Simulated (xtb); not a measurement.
xtb input (GFN2-xTB):

```bash
xtb mol.xyz --gfn 2 --sp --chrg 0 --uhf 1
```
mol.xyz:
```
11

C     -2.89384347    -0.32148906     0.03339336
C     -1.39367157    -0.29784496     0.01660704
C     -0.61276008    -1.51825524     0.01239276
C      0.70826592    -1.28578480    -0.00316570
Se     1.20616025     0.50396356    -0.01527612
C     -0.65313646     0.84099167     0.00418431
H     -3.30083137     0.68951702     0.03421368
H     -3.26843538    -0.83888335     0.91998727
H     -3.28803628    -0.84534513    -0.84082146
H     -1.06341999    -2.50179930     0.02101878
H     -1.01785144     1.85604417     0.00451921
```

Output:

```
           -------------------------------------------------
          |                Calculation Setup                |
           -------------------------------------------------

           -------------------------------------------------
          |                 G F N 2 - x T B                 |
           -------------------------------------------------

        Reference                      10.1021/acs.jctc.8b01176
      * Hamiltonian:
        H0-scaling (s, p, d)           1.850000    2.230000    2.230000
        zeta-weighting                 0.500000
      * Dispersion:
        s8                             2.700000
        a1                             0.520000
        a2                             5.000000
        s9                             5.000000
      * Repulsion:
        kExp                           1.500000    1.000000
        rExp                           1.000000
      * Coulomb:
        alpha                          2.000000
        third order                    shell-resolved
        anisotropic                    true
        a3                             3.000000
        a5                             4.000000
        cn-shift                       1.200000
        cn-exp                         4.000000
        max-rad                        5.000000

          ...................................................
          :                      SETUP                      :
          :.................................................:
          :  # basis functions                  35          :
          :  # atomic orbitals                  34          :
          :  # shells                           18          :
          :  # electrons                        31          :
          :  max. iterations                   250          :
          :  Hamiltonian                  GFN2-xTB          :
          :  restarted?                      false          :
          :  GBSA solvation                  false          :
          :  PC potential                    false          :
          :  electronic temp.          300.0000000     K    :
          :  accuracy                    1.0000000          :
          :  -> integral cutoff          0.2500000E+02      :
          :  -> integral neglect         0.1000000E-07      :
          :  -> SCF convergence          0.1000000E-05 Eh   :
          :  -> wf. convergence          0.1000000E-03 e    :
          :  Broyden damping             0.4000000          :
          :  net charge                          0          :
          :  unpaired electrons                  1          :
          ...................................................

 iter      E             dE          RMSdq      gap      omega  full diag
   1    -16.5018446 -0.165018E+02  0.496E+00    2.99       0.0  T
   2    -16.5222756 -0.204310E-01  0.263E+00    3.24       1.0  T
   3    -16.5146484  0.762716E-02  0.167E+00    2.91       1.0  T
   4    -16.5212335 -0.658503E-02  0.973E-01    3.30       1.0  T
   5    -16.5261111 -0.487758E-02  0.277E-01    3.16       1.0  T
   6    -16.5262371 -0.126041E-03  0.126E-01    3.15       1.0  T
   7    -16.5262911 -0.539562E-04  0.398E-02    3.14       1.0  T
   8    -16.5263003 -0.928396E-05  0.249E-02    3.14       1.2  T
   9    -16.5263008 -0.509414E-06  0.113E-02    3.14       2.7  T
  10    -16.5263012 -0.327551E-06  0.286E-03    3.14      10.5  T
  11    -16.5263012 -0.686292E-08  0.114E-03    3.14      26.4  T
  12    -16.5263012 -0.304834E-08  0.377E-04    3.14      79.9  T
  13    -16.5263012 -0.135927E-09  0.158E-04    3.14     191.2  T

   *** convergence criteria satisfied after 13 iterations ***

         #    Occupation            Energy/Eh            Energy/eV
      -------------------------------------------------------------
         1        2.0000           -0.7503404             -20.4178
       ...           ...                  ...                  ...
        10        2.0000           -0.4635240             -12.6131
        11        2.0000           -0.4584478             -12.4750
        12        2.0000           -0.4520665             -12.3014
        13        2.0000           -0.4385546             -11.9337
        14        2.0000           -0.3921671             -10.6714
        15        2.0000           -0.3813192             -10.3762
        16        1.0000           -0.3607365              -9.8161 (HOMO)
        17                         -0.2453546              -6.6764 (LUMO)
        18                         -0.2120116              -5.7691
        19                         -0.1735164              -4.7216
        20                         -0.0991740              -2.6987
        21                          0.0682306               1.8567
       ...                                ...                  ...
        34                          0.7422273              20.1970
      -------------------------------------------------------------
                  HL-Gap            0.1153820 Eh            3.1397 eV
             Fermi-level           -0.3370367 Eh           -9.1712 eV

 SCC (total)                   0 d,  0 h,  0 min,  0.008 sec
 SCC setup                      ...        0 min,  0.000 sec (  1.078%)
 Dispersion                     ...        0 min,  0.000 sec (  0.738%)
 classical contributions        ...        0 min,  0.000 sec (  0.222%)
 integral evaluation            ...        0 min,  0.001 sec ( 16.370%)
 iterations                     ...        0 min,  0.004 sec ( 50.869%)
 molecular gradient             ...        0 min,  0.002 sec ( 28.762%)
 printout                       ...        0 min,  0.000 sec (  1.817%)

         :::::::::::::::::::::::::::::::::::::::::::::::::::::
         ::                     SUMMARY                     ::
         :::::::::::::::::::::::::::::::::::::::::::::::::::::
         :: total energy             -16.296565807970 Eh    ::
         :: gradient norm              0.015575308084 Eh/a0 ::
         :: HOMO-LUMO gap              3.139702907173 eV    ::
         ::.................................................::
         :: SCC energy               -16.526293923478 Eh    ::
         :: -> isotropic ES            0.000758225565 Eh    ::
         :: -> anisotropic ES          0.001503121822 Eh    ::
         :: -> anisotropic XC          0.008814934087 Eh    ::
         :: -> dispersion             -0.008433186211 Eh    ::
         :: repulsion energy           0.229728115508 Eh    ::
         :: add. restraining           0.000000000000 Eh    ::
         :: total charge               0.000000000217 e     ::
         :::::::::::::::::::::::::::::::::::::::::::::::::::::

           -------------------------------------------------
          |                Property Printout                |
           -------------------------------------------------

    * Orbital Energies and Occupations

         #    Occupation            Energy/Eh            Energy/eV
      -------------------------------------------------------------
         1        2.0000           -0.7503404             -20.4178
       ...           ...                  ...                  ...
         4        2.0000           -0.5999363             -16.3251
         5        2.0000           -0.5598835             -15.2352
         6        2.0000           -0.5374064             -14.6236
         7        2.0000           -0.5125955             -13.9484
         8        2.0000           -0.5041190             -13.7178
         9        2.0000           -0.4901202             -13.3368
        10        2.0000           -0.4635240             -12.6131
        11        2.0000           -0.4584478             -12.4750
        12        2.0000           -0.4520665             -12.3014
        13        2.0000           -0.4385546             -11.9337
        14        2.0000           -0.3921671             -10.6714
        15        2.0000           -0.3813192             -10.3762
        16        1.0000           -0.3607365              -9.8161 (HOMO)
        17                         -0.2453546              -6.6764 (LUMO)
        18                         -0.2120116              -5.7691
        19                         -0.1735164              -4.7216
        20                         -0.0991740              -2.6987
        21                          0.0682306               1.8567
        22                          0.0836545               2.2764
        23                          0.0976488               2.6572
        24                          0.1074522               2.9239
        25                          0.1311107               3.5677
        26                          0.1693419               4.6080
        27                          0.1851954               5.0394
       ...                                ...                  ...
        34                          0.7422273              20.1970
      -------------------------------------------------------------
                  HL-Gap            0.1153820 Eh            3.1397 eV
             Fermi-level           -0.3370367 Eh           -9.1712 eV

     #   Z          covCN         q      C6AA      α(0)
     1   6 C        3.754    -0.103    22.532     6.769
     2   6 C        3.114     0.018    27.457     8.584
     3   6 C        3.049    -0.040    28.933     8.822
     4   6 C        2.002    -0.043    32.195     9.163
     5  34 Se       2.221    -0.041   237.100    26.831
     6   6 C        2.914    -0.045    29.106     8.847
     7   1 H        0.925     0.047     2.354     2.399
     8   1 H        0.924     0.053     2.284     2.363
     9   1 H        0.924     0.053     2.284     2.363
    10   1 H        0.925     0.053     2.281     2.362
    11   1 H        0.926     0.047     2.352     2.398

 Mol. C6AA /au·bohr⁶  :       2435.552656
 Mol. C8AA /au·bohr⁸  :      88774.034542
 Mol. α(0) /au        :         80.901219

Wiberg/Mayer (AO) data.
largest (>0.10) Wiberg bond orders for each atom

 ---------------------------------------------------------------------------
     #   Z sym  total        # sym  WBO       # sym  WBO       # sym  WBO
 ---------------------------------------------------------------------------
     1   6 C    3.996 --     2 C    1.016     7 H    0.978     9 H    0.971
                             8 H    0.971
     2   6 C    3.978 --     6 C    1.638     3 C    1.137     1 C    1.016
                             5 Se   0.109
     3   6 C    3.980 --     4 C    1.736     2 C    1.137    10 H    0.954
                             5 Se   0.112
     4   6 C    3.270 --     3 C    1.736     5 Se   1.300     6 C    0.121
     5  34 Se   2.766 --     4 C    1.300     6 C    1.169     3 C    0.112
                             2 C    0.109
     6   6 C    3.947 --     2 C    1.638     5 Se   1.169    11 H    0.957
                             4 C    0.121
     7   1 H    0.998 --     1 C    0.978
     8   1 H    0.997 --     1 C    0.971
     9   1 H    0.997 --     1 C    0.971
    10   1 H    0.997 --     3 C    0.954
    11   1 H    0.998 --     6 C    0.957
 ---------------------------------------------------------------------------

Topologies differ in total number of bonds
Writing topology from bond orders to xtbtopo.mol

molecular dipole:
                 x           y           z       tot (Debye)
 q only:       -0.680      -0.030       0.008
   full:       -0.961       0.068       0.010       2.448
molecular quadrupole (traceless):
                xx          xy          yy          xz          yz          zz
 q only:        2.091       0.803      -0.249      -0.047      -0.015      -1.842
  q+dip:        1.819       1.776       1.630      -0.065      -0.038      -3.449
   full:        1.708       1.194       0.942      -0.053      -0.026      -2.649

           -------------------------------------------------
Note: The following floating-point exceptions are signalling: IEEE_UNDERFLOW_FLAG IEEE_DENORMAL
normal termination of xtb
          | TOTAL ENERGY              -16.296565807970 Eh   |
          | GRADIENT NORM               0.015575308084 Eh/α |
          | HOMO-LUMO GAP               3.139702907173 eV   |
           -------------------------------------------------

------------------------------------------------------------------------
------------------------------------------------------------------------
 total:
 SCF:
```
